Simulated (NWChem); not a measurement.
Species: BH₃OF₂; SMILES of its parts FBF.O

```xyz
7

B     -0.4761     0.3079     0.0000
H     -1.6927     0.2519     0.0000
F      0.1539     0.7002     1.1519
F      0.1539     0.7002    -1.1519
O      0.0105    -1.4351     0.0000
H      0.6097    -1.4568     0.7769
H      0.6097    -1.4568    -0.7769
```
Atoms are numbered in this order, from 1.

Results from NWChem. Structure relaxed at the PBE-D3(BJ)/def2-SVP level. Level SCAN/def2-SVP: energy and gradient on several grids; changes count from the extra-fine grid, which is no exact limit either.

| grid | size of the energy change (μHa) | largest change of a gradient component (μHa/bohr) |
|---|---|---|
| xcoarse | 8000 | 5000 |
| coarse | 3000 | 2000 |
| medium | 4000 | 900 |
| fine | 200 | 400 |
| xfine | < 10 | < 30 |
